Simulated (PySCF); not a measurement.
PySCF input:

```python
from pyscf import gto, scf, dft

mol = gto.M(
    atom='''
    C    -1.87008517   -0.11680077    0.04349366
    C    -0.76880887   -1.09583546    0.06149911
    C     0.55821871   -0.84152646    0.02349954
    C     1.05785173    0.45726265   -0.04088759
    N     1.50459616    1.51158234   -0.09400540
    H    -1.54198019    0.92009811   -0.00644816
    H    -2.52664283   -0.32855154   -0.80672025
    H    -2.49066921   -0.25605973    0.93470207
    H    -1.04825455   -2.14359317    0.11088778
    H     1.30749701   -1.62466096    0.04062151
    H     1.90481821    2.43309113   -0.14063354
    ''',
    basis='def2-tzvpd',
    charge=1,
    spin=0,
    verbose=4,
)

mf = dft.RKS(mol, xc='tpssh').density_fit(auxbasis='def2-universal-jkfit')
mf.grids.level = 3
mf.conv_tol = 1e-9
mf.max_cycle = 100
mf.max_memory = 1500
mf.kernel()
if not mf.converged:
    mf = mf.newton()
    mf.kernel(mf.make_rdm1())
mf.analyze()
```

### Question
What final total energy does it print?

### Answer
-210.56845 Eh (TPSSh/def2-TZVPD).
